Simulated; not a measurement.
One start relaxed at several levels (unnamed code in def2-TZVP; the program runs unrestricted): [GeCl2]+, multiplicity 2.

```xyz
3

Ge     0.0164     0.0029     0.9122
Cl     1.0898     1.2568    -0.4647
Cl    -1.1062    -1.2597    -0.4475
```
Charge +1, spin multiplicity 2.

Bonds are judged by distance (1.2 times the sum of covalent radii, 1.32 for bridging hydrogen, 1.5 where pieces are held stiffly; atoms across a flat four-ring of two O, N, S or halogen bridges, and doubly bridged s-block atoms, are not joined).

The multiplicity alone is fixed; the levels may sit in different spatial states.

```tsv
level	first stationary point	lowering from it (kcal/mol)	final structure	point group	Cl–Ge bonds (Å)	lowest mode (cm⁻¹)	rough cost (core-s, shared machine)
PBE	minimum	0.0	same bonds, bent, 121°	C2v	2.105	122	60
r2SCAN	minimum	0.0	same bonds, bent, 120°	C2v	2.077	134	100
B3LYP (VWN5)	not tested (no Hessian)	0.0	same bonds, bent, 121°	C2v	2.103	-	100
PBE0	minimum	0.0	same bonds, bent, 121°	C2v	2.075	134	80
```

PBE, r2SCAN, PBE0: No other multiplicity that converged ends lower.
PBE: At the end point <S²> = 0.75.
r2SCAN, B3LYP (VWN5), PBE0: At the end point <S²> = 0.76.
